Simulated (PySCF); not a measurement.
# U⁵²⁺: ionisation energy

U⁵²⁺ [Kr] 4d4 [4d3/2^4, M_J = 0] → U⁵³⁺ [Kr] 4d3 [4d3/2^3, M_J = 3/2], as a difference of total energies. Computed with PySCF 2.14 in an even-tempered Gaussian basis (16 s from 8 bohr⁻², ratio 2.8; 14 p from 10 bohr⁻², ratio 2.8; 9 d from 10 bohr⁻², ratio 2.8; 3 f from 40 bohr⁻², ratio 3), with the two-component X2C-1e Hamiltonian. Correlated levels: [Ar] 3d10 frozen; the 90 highest virtual spinors dropped. "Screened" scales the spin-orbit matrix elements by Boettger's factors to mimic the two-electron term; Breit and QED terms are absent.

```tsv
method	ionisation energy (eV)
GHF (spin-free)	3045.3
GMP2 (spin-free)	3045.2
GHF (screened spin-orbit)	3075.0
GMP2 (screened spin-orbit)	3075.4
```

Breit and QED terms and the two-electron picture change are absent.

The spin-free rows relax to the high-spin LS determinant and lack the spin-orbit shift.

The labels give the starting determinants; with spin-orbit coupling the two ends relaxed to ⟨J²⟩ = 0.00, ⟨L²⟩ = 2.62, ⟨S²⟩ = 2.62 and ⟨J²⟩ = 3.75, ⟨L²⟩ = 7.65, ⟨S²⟩ = 2.22.

For comparison: 3073 ± 4 eV (theoretical estimate listed by NIST; NIST Atomic Spectra Database, ionization energies).
